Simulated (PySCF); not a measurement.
## CH6OSiZn

CH6OSiZn is a small molecule, neutral, singlet. The structure, one conformer, was relaxed in the gas phase by PBE0-D3(BJ)/def2-SVP. No frequency run checks that it is a minimum.

SMILES: [CH3][Zn][O][SiH3]

Coordinates in Å:
```
Si1    -0.409   -1.301    2.186
O2     -0.208   -0.509    0.780
Zn3     0.103    0.392   -0.703
C4      0.444    1.376   -2.318
H5      0.385   -2.574    2.224
H6      0.030   -0.473    3.359
H7     -1.846   -1.667    2.414
H8      0.198    2.441   -2.186
H9     -0.161    0.987   -3.151
H10     1.505    1.303   -2.602
```

Shieldings: GIAO PBE0/pcSseg-2. Shifts are against computed references at the same level: C TMS (σ 184.1 ppm), H TMS (σ 31.24 ppm), Si TMS (σ 341.3 ppm). Core levels by delta-SCF with SCAN, pcX-2 on the ionised atom and pcseg-1 elsewhere, spin-free X2C (2p3/2 is the spin-free 2p value less a third of a first-order spin-orbit splitting); from the vacuum level, for chosen atoms.

Task: Give the NMR and core-level values of the distinct atoms.

Result: 
| atoms | bonded to | σ (ppm) | δ (ppm) | core level (eV) |
| --- | --- | --- | --- | --- |
| Si1 | 1 O + 3 H | 388.5 | -47.2 | 2p3/2 106.71 |
| O2 | 1 Si + 1 Zn | 310.2 | - | 1s 536.68 |
| Zn3 | 1 C + 1 O | 1660.4 | - | - |
| C4 | 1 Zn + 3 H | 204.2 | -20.1 | 1s 290.38 |
| H5 H6 H7 | 1 Si | 25.93 | 5.31 | - |
| H8 H9 H10 | 1 C | 31.52 | -0.28 | - |

Values are those of this one static structure, with the three H of a rotating XH3 group averaged; atoms that internal rotation interchanges would show their mean in an NMR spectrum.

Task: By CAM-B3LYP/def2-SVPD (TDDFT singlets, Tamm-Dancoff triplets, ionisation by delta-SCF), where does absorption start, and what does vertical ionisation take?

Result: The lowest singlet lies at 6.49 eV (f 0.006), the strongest of the first 6 at 7.27 eV (f 0.193), the lowest triplet at 6.19 eV; vertical ionisation takes 11.14 eV.

Run times: 3 timed runs behind this (inputs of 10 atoms) needed 26 s to 2.1 min of wall time each, on one thread of Arm Neoverse N1. For example: PBE0/pcSseg-2 NMR shielding, 57 s; TDDFT CAM-B3LYP/def2-SVPD, 2.1 min. The times give a sense of scale, and aren't a controlled comparison. The hosts were shared, so the times are rough.
